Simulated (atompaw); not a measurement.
# PBE PAW (atompaw) dataset for I, scalar-relativistic all-electron reference.

* Element: iodine
* Generator: atompaw 4.2.0.5
* Type: PAW
* Functional: PBE
* Relativity: scalar-relativistic
* Frozen core: [Kr]
* Valence charge: 17
* Reference configuration: 4d10 5s2 5p5
* Partial waves: 5s (bound): rc 2.45 bohr; 5s channel at 3.15 Ry: rc 2.00 bohr; 5p (bound): rc 2.45 bohr; 5p channel at 0.05 Ry: rc 2.45 bohr; 4d (bound): rc 1.25 bohr; 4d channel at -2.7 Ry: rc 2.45 bohr
* Local potential: ultrasoft scheme with l = 3 at 0 Ry, radius 2.20 bohr
* Core correction: smooth core density matched at 1.30 bohr
* Augmentation charge: sinc compensation charge, radius 2.20 bohr; PAW radius 2.45 bohr; waves and projectors: custom rrkj vanderbiltortho

Problem. Is a potential produced?

Solution. No. atompaw 4.2.0.5 stopped with "atompaw: The overlap operator has at least one negative eigenvalue!": the overlap operator built from these waves and projectors is not positive definite.

Time and hardware: the atompaw run behind this lasted 2.4 s of wall time on one thread (processor not recorded).
